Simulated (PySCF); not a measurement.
Species: (Cl2Al-mu-CCH)2, C4H2Al2Cl4.
Cartesian coordinates in Å at the PBE0-D3(BJ)/def2-SVP level; atoms count from 1:
```
atom  x, y, z in Å
Al1   -0.512    1.177    0.598
Cl2    0.697    2.320    1.876
Cl3   -2.481    1.750    0.155
C4    -0.495   -0.791    1.186
C5    -0.917   -1.503    2.093
Al6    0.529   -1.146   -0.561
Cl7    2.493   -1.735   -0.118
Cl8   -0.679   -2.288   -1.840
C9     0.512    0.828   -1.145
C10    0.938    1.446   -2.115
H11   -1.283   -2.135    2.887
H12    1.314    1.993   -2.966
```

Method used: TDDFT wB97X-D/def2-SVPD, vertical, gas phase, core orbitals frozen in the response in PySCF 2.14.0, density-fitted response routines. Note that the optimisation stopped short of convergence; the values belong to its last geometry.

Transition dipole moments from the ground state, in atomic units and in the frame of the coordinates above (overall signs are arbitrary), for the states with f of 0.002 or more among the lowest 15:

```json
{"state": "S3", "E (eV)": "5.780", "μx": "-0.150", "μy": "-0.240", "μz": "0.351"}
{"state": "S11", "E (eV)": "6.547", "μx": "0.301", "μy": "-0.632", "μz": "-0.346"}
{"state": "S12", "E (eV)": "6.571", "μx": "0.212", "μy": "0.351", "μz": "-0.491"}
{"state": "S13", "E (eV)": "6.581", "μx": "-0.008", "μy": "0.187", "μz": "-0.045"}
{"state": "S15", "E (eV)": "6.929", "μx": "0.133", "μy": "-0.300", "μz": "-0.148"}
```

Q: What oscillator strength does each state have?

A: f = (2/3) ΔE |μ|² with ΔE in hartree (27.2114 eV).

```json
{"state": "S3", "|μ|² (au)": "0.203", "|μ| (D)": "1.15", "f": "0.029"}
{"state": "S11", "|μ|² (au)": "0.610", "|μ| (D)": "1.99", "f": "0.098"}
{"state": "S12", "|μ|² (au)": "0.409", "|μ| (D)": "1.63", "f": "0.066"}
{"state": "S13", "|μ|² (au)": "0.037", "|μ| (D)": "0.49", "f": "0.006"}
{"state": "S15", "|μ|² (au)": "0.130", "|μ| (D)": "0.92", "f": "0.022"}
```

Q: What angle do the transition dipoles of S3 and S11 make?

A: |cos θ| = |μa·μb| / (|μa| |μb|) = 0.04, so θ ≈ 88° (taken between 0 and 90°, since the signs are arbitrary).

Q: How is the summed strength of these states shared among x, y and z?

A: (2/3) Σ ΔE μα² gives 0.028 for x, 0.113 for y and 0.079 for z, 0.221 in all.

Q: What peak molar absorption coefficient would the strongest computed level give as a lone Gaussian band 0.5 eV wide at half height?

A: ε(max) = 2.175×10⁸ f / FWHM, with the width in cm⁻¹. S11: 2.175×10⁸ × 0.0979 / 4033 ≈ 5300 L mol⁻¹ cm⁻¹.

The vertical ionisation energy (ΔSCF) is 11.11 eV, 4.18 eV above S15.

One conformer stands for the species.

The TDDFT wB97X-D/def2-SVPD run behind this (12 atoms in its input) needed 11 min (wall time) on one thread of Arm Neoverse V1, with a peak memory of 1.6 GiB. The host was shared, so the time is rough.
